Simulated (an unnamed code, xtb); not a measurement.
One start, two levels: Ge2H3O, drawn as [O]1[GeH][GeH2]1.

```xyz
6

Ge    -0.0496    -0.7375     0.5097
O      0.8785     0.7856     0.3933
Ge     0.4214     0.7215    -1.3338
H      0.9168    -1.9291     0.7307
H     -1.3740    -0.4938     1.2773
H     -0.7931     1.6534    -1.5772
```
Charge 0, spin multiplicity 2.

With GFN2-xTB as run in xtb the first stationary point (minimum) lies 32.2 kcal/mol below the start; it rearranges (lost Ge1–Ge3); point group Cs.

What does B3LYP (VWN5)-D3(BJ)/def2-TZVP, unrestricted (unnamed code) give from the same start?

A different structure: the first stationary point (minimum) lies 6.64 kcal/mol below the start; the intended bonds are there; point group C1.
Bonds (Å): Ge1–O2 1.818, Ge1–Ge3 2.445, Ge1–H4 1.539, Ge1–H5 1.539, O2–Ge3 1.863, Ge3–H6 1.587; angles (°): O2–Ge1–Ge3 49.2, O2–Ge1–H4 113.3, O2–Ge1–H5 111.6, Ge3–Ge1–H4 116.6, Ge3–Ge1–H5 129.7, H4–Ge1–H5 113.7, Ge1–O2–Ge3 83.2, Ge1–Ge3–O2 47.6, Ge1–Ge3–H6 118.4, O2–Ge3–H6 100.4. GFN2-xTB: This xTB method has no spin polarisation; the multiplicity only sets the occupations.
B3LYP (VWN5)-D3(BJ): Another start of this set ends 18.2 kcal/mol lower at this level (bonds 1 Ge–Ge, 2 Ge–H, 1 Ge–O, 1 H–O; C1).
B3LYP (VWN5)-D3(BJ): <S²> = 0.76. Bonds are judged by distance (1.2 times the sum of covalent radii, 1.32 for bridging hydrogen, 1.5 where pieces are held stiffly; atoms across a flat four-ring of two O, N, S or halogen bridges, and doubly bridged s-block atoms, are not joined).
